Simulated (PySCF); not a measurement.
A GIAO shielding run with PySCF 2.14.0 with density-fitted response routines (density fitting, non-relativistic, gas phase) on `[SiH2]1[C@H](C(NCC)=O)CC1`, C6H13NOSi:

```
$ OMP_NUM_THREADS=1 python probes_run.py task.json out

{"job": {"kind": "nmr", "xc": "PBE0", "basis": "pcSseg-1"}, "charge": 0, "multiplicity": 1}
C     -3.258933    -0.636702     0.563107
C     -2.643073     0.507255    -0.236925
N     -1.281141     0.769300     0.167572
C     -0.211997     0.478250    -0.621223
O     -0.338200     0.111074    -1.773503
C      1.108346     0.603958     0.067623
C      2.316378     0.719530    -0.880919
C      3.198706    -0.438117    -0.367528
Si     1.780009    -1.080353     0.730694
H     -4.268977    -0.834063     0.214782
H     -2.665259    -1.539816     0.442045
H     -3.299743    -0.386691     1.621871
H     -2.599577     0.250740    -1.297784
H     -3.241914     1.416946    -0.115580
H     -1.126136     1.001362     1.135759
H      1.074071     1.398087     0.813339
H      1.983948     0.540440    -1.902834
H      2.805173     1.692110    -0.839163
H      4.066690    -0.079643     0.183724
H      3.563507    -1.092523    -1.155395
H      1.977415    -1.125505     2.181953
H      1.050296    -2.256254     0.265965
```

Hardware: 1 thread of an Arm Neoverse V1, shared host. The job also computes population analyses, field gradients, ring-centre shieldings.

Problem. How large is the calculation?

Solution. 78 electrons, 225 basis functions and 1182 auxiliary functions.

Problem. How long does it take, and how much memory does it need?

Solution. 54 s of wall time, with 14 SCF cycles and 5 response iterations; peak memory 1.1 GiB. Times on a shared host scatter by some tens of per cent.
